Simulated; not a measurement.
All-electron atom: Pu52+ in [Kr] 4d6. Calculated with a radial shooting solver on a logarithmic mesh with Libxc functionals: scalar-relativistic Kohn-Sham, PBEsol, spin-polarised, spherical densities, finite nucleus; open shells are filled with parallel spins first (spin-orbit coupling, left out, can overturn this in heavy ions); Fermi nuclear charge, rms radius 5.8948 fm.

Normalised radial functions P(r) = r R(r), r in bohr:

r            4s up
0.0006898   0.2714
0.0008839   0.3182
0.001142    0.3721
0.001463    0.4289
0.00189     0.4902
0.002442    0.5505
0.003129    0.6022
0.004042    0.6394
0.005179    0.6474
0.00669     0.6097
0.008573    0.5104
0.01107     0.3252
0.01431     0.0485
0.01833    -0.2911
0.02368    -0.6572
0.03035    -0.9197
0.0392     -0.9411
0.05063    -0.5717
0.06489     0.1530
0.08382     1.0006
0.1074      1.3988
0.1387      0.8793
0.1792     -0.5027
0.2297     -1.8372
0.2967     -2.2309
0.3802     -1.5733
0.4911     -0.6497
0.6293     -0.1553
0.8129     -0.0172
1.05       -0.0008
1.346      0.0000

4s up: eigenvalue -3843.0 eV, 3 radial nodes at r = 0.0149, 0.0620, 0.165 bohr, <r> = 0.288 bohr, 90 % of the charge inside 0.408 bohr.

The calculation behind this took 0.18 s of wall time on one thread (processor not recorded).
